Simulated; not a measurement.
```yaml
crystal:
  periodic: [false, false, false]
  atoms:
    - {symbol: Ni, position_ang: [1.231324, -0.007147, 0.934178]}
    - {symbol: I, position_ang: [0.529517, 0.233455, 3.355343]}
    - {symbol: I, position_ang: [3.381140, -0.257251, -0.380046]}
    - {symbol: O, position_ang: [0.182093, 1.424650, 0.001311]}
    - {symbol: C, position_ang: [0.810850, 2.737745, 0.062120]}
    - {symbol: C, position_ang: [-0.348665, 3.720378, 0.094930]}
    - {symbol: C, position_ang: [-1.419999, 2.924737, 0.844648]}
    - {symbol: C, position_ang: [-1.245794, 1.537084, 0.257117]}
    - {symbol: H, position_ang: [1.477883, 2.827271, -0.807367]}
    - {symbol: H, position_ang: [1.413597, 2.781986, 0.986608]}
    - {symbol: H, position_ang: [-0.075968, 4.662228, 0.593525]}
    - {symbol: H, position_ang: [-0.685850, 3.959744, -0.927927]}
    - {symbol: H, position_ang: [-1.196822, 2.898950, 1.924292]}
    - {symbol: H, position_ang: [-2.438188, 3.317785, 0.705322]}
    - {symbol: H, position_ang: [-1.528004, 0.716441, 0.932406]}
    - {symbol: H, position_ang: [-1.767759, 1.423346, -0.709766]}
    - {symbol: O, position_ang: [0.040396, -1.422541, 0.159410]}
    - {symbol: C, position_ang: [0.245601, -2.739998, 0.746951]}
    - {symbol: C, position_ang: [-0.043420, -3.715927, -0.381948]}
    - {symbol: C, position_ang: [0.411251, -2.925019, -1.611100]}
    - {symbol: C, position_ang: [-0.086835, -1.529502, -1.286055]}
    - {symbol: H, position_ang: [-0.417896, -2.821555, 1.619845]}
    - {symbol: H, position_ang: [1.295699, -2.801119, 1.084041]}
    - {symbol: H, position_ang: [0.492915, -4.667472, -0.251914]}
    - {symbol: H, position_ang: [-1.122853, -3.936582, -0.439134]}
    - {symbol: Xx, position_ang: [1.511919, -2.917510, -1.679276]}
    - {symbol: H, position_ang: [0.003154, -3.309645, -2.557768]}
    - {symbol: H, position_ang: [0.505082, -0.717464, -1.732610]}
    - {symbol: H, position_ang: [-1.154361, -1.397068, -1.537116]}
basis:
  gaussian: {orbitals: def2-mTZVPP}
magnetization: {spin_polarized: true, initial_magnetization: 2}
hamiltonian: {xc: {name: B97M-V}}
scf: {omitted_lower_state_checks: [starts]}
output: {forces: true}
```

```sh
$ dft run in.yaml --threads 2 --pin off --events-out ev --progress --plain --max-ram 32768MiB --backend cuda --devices 0, --max-vram 18GiB
```

(1) Predict how the program answers.

Answers

(1) The program refused the input. An element symbol is wrong.
```
Error: YAML parse error: error: line 29 column 16: `Xx` is not an element symbol (H … Og, case-exact)
27 |     - {symbol: H, position_ang: [0.492915, -4.667472, -0.251914]}
28 |     - {symbol: H, position_ang: [-1.122853, -3.936582, -0.439134]}
29 |     - {symbol: Xx, position_ang: [1.511919, -2.917510, -1.679276]}
30 |     - {symbol: H, position_ang: [0.003154, -3.309645, -2.557768]}
31 |     - {symbol: H, position_ang: [0.505082, -0.717464, -1.732610]}
```

The run behind this (29 atoms in its input) lasted 0.05 s of wall time on one NVIDIA H100 GPU, with 2 threads of AMD EPYC 7R13. The host and GPU were shared, so the time is rough. The program was a development build.
